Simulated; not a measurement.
Total energies of W(NH)2(CH2SiH3)2 (C2H12N2Si2W) from the program at PBE0-D4/def2-TZVP, gas phase (1 Eh = 27.2114 eV = 2625.5 kJ/mol). The reference geometry is relaxed at r2SCAN-D4/def2-SVP.

| state | geometry | energy (Eh) |
| --- | --- | --- |
| charge 0 singlet | reference | -838.69316 |
| charge 1 doublet | reference | -838.36426 |
| charge 1 doublet | relaxed at r2SCAN-D4/def2-SVP | -838.36986 |

In the def2 sets W takes a core potential; there is no spin–orbit coupling.

(1) Work out the vertical ionisation energy to the doublet.

(2) How much does the charge 1 doublet relax, and what is the adiabatic ionisation energy?

(1) E(charge 1 doublet) − E(charge 0 singlet) = -838.36426 − (-838.69316) = 0.32890 Eh = 8.95 eV. For comparison, −ε of the highest occupied level is 7.42 eV at this level, 1.53 eV less.

(2) Relaxation: -838.36426 − (-838.36986) = 0.00560 Eh = 0.15 eV. Adiabatic ionisation energy: 0.32330 Eh = 8.80 eV, without zero-point energy.

Run times: 3 timed runs behind this (PBE0-D4/def2-TZVP single point; inputs of 19 atoms) took 9.5 to 35 s of wall time each, on 4 threads of Arm Neoverse V1. The hosts were shared, so the times are rough. The program was a development build.
